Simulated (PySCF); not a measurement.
C3H6Cl2Si, SMILES C(/[SiH](Cl)Cl)=C\C. Atoms are numbered in the order given.

```xyz
12

C     -3.7219    -0.2066     0.0000
C     -2.3294     0.3422     0.0000
C     -1.1968    -0.3812     0.0000
Si     0.4624     0.4227     0.0000
Cl     1.5434    -0.1558    -1.6752
Cl     1.5434    -0.1558     1.6752
H     -4.2804     0.1488     0.8834
H     -3.7297    -1.3065     0.0000
H     -4.2804     0.1488    -0.8834
H     -2.2579     1.4395     0.0000
H     -1.2611    -1.4771     0.0000
H      0.3477     1.8994     0.0000
```

The structure is a stationary point at B3LYP-D3(BJ)/def2-SVP. The structure was generated by enumeration; whether it is a known compound was not checked. The values are those of a single conformer.

Method: PySCF with PBE/def2-TZVP.

Atomic charges (e):

| atom | Mulliken | IAO | meta-Löwdin | Löwdin |
|---|---|---|---|---|
| C1 | -0.33 | -0.44 | -0.35 | -0.29 |
| C2 | -0.10 | -0.08 | -0.05 | -0.19 |
| C3 | -0.20 | -0.47 | -0.39 | -0.30 |
| Si4 | 0.47 | 0.93 | 0.80 | -0.34 |
| Cl5 | -0.22 | -0.30 | -0.28 | 0.23 |
| Cl6 | -0.22 | -0.30 | -0.28 | 0.23 |
| H7 | 0.13 | 0.16 | 0.13 | 0.14 |
| H8 | 0.12 | 0.15 | 0.12 | 0.13 |
| H9 | 0.13 | 0.16 | 0.13 | 0.14 |
| H10 | 0.11 | 0.14 | 0.11 | 0.15 |
| H11 | 0.11 | 0.16 | 0.13 | 0.15 |
| H12 | -0.02 | -0.12 | -0.09 | -0.03 |

Computed Mayer and Wiberg (Löwdin basis) orders of the bonds:
```csv
bond,Mayer,Wiberg
C1–C2,1.00,1.33
C2–C3,1.85,2.03
C3–Si4,1.02,1.17
Si4–Cl5,1.18,1.82
Si4–Cl6,1.18,1.82
C1–H7,0.94,0.88
C1–H8,0.97,0.89
C1–H9,0.94,0.88
C2–H10,0.94,0.82
C3–H11,0.92,0.83
Si4–H12,0.91,0.90
```
